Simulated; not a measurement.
Values are calculated unless marked as measured or tabulated.
Problem. Valence configurations of Pu2+ (all share [Rn]). Level of theory: scalar-relativistic Kohn-Sham, r2SCAN, spin-unpolarised, spherical densities, finite nucleus; meta-GGA in the generalised Kohn-Sham scheme; Fermi nuclear charge, rms radius 5.8948 fm (a radial shooting solver on a logarithmic mesh with Libxc functionals). Order these by energy: 5f4 7p2; 5f5.5 7p0.5; 5f4.5 6d1.5; 5f4 6d2; 5f5.5 6d0.5; 5f4 7s2; 5f5 7s1; 5f5.5 7s0.5; 5f5 6d1; 5f6.

Solution. From the lowest, in eV above it: 5f6 0.000; 5f5.5 7s0.5 0.925; 5f5.5 6d0.5 1.361; 5f5 7s1 2.607; 5f5 6d1 3.238; 5f5.5 7p0.5 3.326; 5f4.5 6d1.5 5.670; 5f4 7s2 8.572; 5f4 6d2 8.690; 5f4 7p2 20.181. NIST lists [Rn] 5f6 as the ground configuration; this level of theory agrees among the configurations tried. The energies are those of spherical spin-averaged densities, not of single terms.

Timing: 10 timed runs behind this needed 0.2 to 0.25 s of wall time each (median 0.23 s), on one thread (processor not recorded).
